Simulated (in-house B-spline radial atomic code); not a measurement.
Radial electron density of Lr IX (Lr8+), [Rn] 5f9. Level of theory: scalar-relativistic (X2C) BHandHLYP, spin-polarised, spherical fractional occupations, Fermi nucleus of rms radius 5.94651 fm; calculated with a radial B-spline atomic code at the basis-set limit.

Caution: exact exchange at fractional occupations of open shells leaves self-interaction of up to several eV.

One-electron X2C: radii and densities carry no picture-change correction, so inner-shell <1/r> comes out high (for 1s by about 2 % at Z = 33, 5 % at 54, 10 % at 75, 30 % at 118) and <r> low.

Columns: r (bohr), 4πr²n(r) (electrons per bohr), bar.

```
0.000194    13.39 ###
0.000241    17.19 ####
0.000298    21.71 #####
0.000369    27.23 ######
0.000457     33.9 #######
0.000567    41.96 #########
0.000702    51.44 ###########
 0.00087    62.61 #############
 0.00108    75.58 ################
 0.00134    90.19 ###################
 0.00165    105.6 ######################
 0.00205    122.4 ##########################
 0.00254    138.9 #############################
 0.00315    153.9 ################################
  0.0039    165.5 ###################################
 0.00483    171.9 ####################################
 0.00598    171.6 ####################################
 0.00741    164.3 ##################################
 0.00918    151.8 ################################
  0.0114      139 #############################
  0.0141    133.3 ############################
  0.0175    141.2 ##############################
  0.0216    163.6 ##################################
  0.0268    192.5 ########################################
  0.0332      210 ############################################
  0.0411    202.7 ##########################################
  0.0509    177.7 #####################################
  0.0631    163.9 ##################################
  0.0782    181.3 ######################################
  0.0969    205.1 ###########################################
    0.12    191.1 ########################################
   0.149    147.7 ###############################
   0.184    134.3 ############################
   0.228    153.5 ################################
   0.283    142.4 ##############################
    0.35    92.93 ###################
   0.434    60.39 #############
   0.538    56.95 ############
   0.666    50.26 ###########
   0.825    35.16 #######
    1.02    23.17 #####
    1.27     14.1 ###
    1.57     6.58 #
    1.94    1.959 
    2.41   0.3136 
    2.98  0.02561 
     3.7 0.0007654 
    4.58 8.319e-06
```

On this grid the curve has 4 maxima, near 0.00483, 0.0332, 0.0969, 0.228 bohr.

The 5f up radial function P(r) = rR(r), positive near the nucleus:

| r (bohr) | P |
| --- | --- |
| 0.0175 | 0.002433 |
| 0.0268 | 0.01 |
| 0.0411 | 0.0375 |
| 0.0631 | 0.1215 |
| 0.0969 | 0.3148 |
| 0.149 | 0.5828 |
| 0.228 | 0.6083 |
| 0.35 | -0.006023 |
| 0.538 | -0.9292 |
| 0.825 | -1.167 |
| 1.27 | -0.653 |
| 1.94 | -0.1701 |
| 2.98 | -0.01468 |

Timing: the run behind this needed 0.66 s on one thread (processor not recorded).
